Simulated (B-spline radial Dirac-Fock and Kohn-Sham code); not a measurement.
# Form factor and incoherent scattering function of Cm¹⁶⁺

System: Cm¹⁶⁺ in the configuration [Xe] 4f14 5d10 6s2.

The run's input, task.json:

```json
{"items": [{
  "Z": 96,
  "q": 16,
  "cfg": [[1, 0, 2], [2, 0, 2], [2, 1, 6], [3, 0, 2], [3, 1, 6], [3, 2, 10], [4, 0, 2], [4, 1, 6], [4, 2, 10], [4, 3, 14], [5, 0, 2], [5, 1, 6], [5, 2, 10], [6, 0, 2]],
  "A": 247,
  "rrms": 5.8153,
  "do": ["scatter"],
  "s": [0.0, 0.05, 0.1, 0.15, 0.2, 0.25, 0.3, 0.35, 0.4, 0.45, 0.5, 0.6, 0.7, 0.8, 0.9, 1.0, 1.1, 1.2, 1.4, 1.6, 1.8, 2.0, 2.5, 3.0, 3.5, 4.0, 5.0, 6.0],
  "pz": [0, 0.1, 0.2, 0.3, 0.4, 0.5, 0.6, 0.8, 1.0, 1.2, 1.4, 1.6, 1.8, 2.0, 2.5, 3.0, 4.0, 5.0, 7.0, 10.0, 15.0, 20.0, 30.0, 40.0, 60.0, 100.0],
  "hv_scatter": [1000, 2000, 5000, 8047.8, 17479.3, 200000, 500000, 1000000]
}]}
```

Run with: `python xray_run.py task.json out`

The computed values come from a radial B-spline solver: configuration-average Dirac-Fock orbitals. f₀ is the Fourier transform of the spherical electron density, S the Waller-Hartree incoherent function, and s = sin θ/λ.

```
s (Å⁻¹)      f₀       S
      0  80.000   0.000
   0.05  79.676   0.317
    0.1  78.721   1.220
   0.15  77.190   2.578
    0.2  75.162   4.223
   0.25  72.738   6.000
    0.3  70.027   7.804
   0.35  67.137   9.582
    0.4  64.166  11.323
   0.45  61.198  13.037
    0.5  58.299  14.731
    0.6  52.880  18.058
    0.7  48.103  21.246
    0.8  43.983  24.257
    0.9  40.441  27.101
      1  37.368  29.777
    1.1  34.659  32.258
    1.2  32.229  34.516
    1.4  27.985  38.388
    1.6  24.386  41.636
    1.8  21.380  44.518
      2  18.960  47.159
    2.5  15.063  52.995
      3  12.897  57.787
    3.5  11.192  61.460
      4   9.574  64.208
      5   6.956  68.060
      6   5.479  70.728
```

f₀ starts at the number of electrons, 80, and has fallen to half at s ≈ 0.91 Å⁻¹. The sum of ⟨r²⟩ over the electrons is 17.68 bohr².
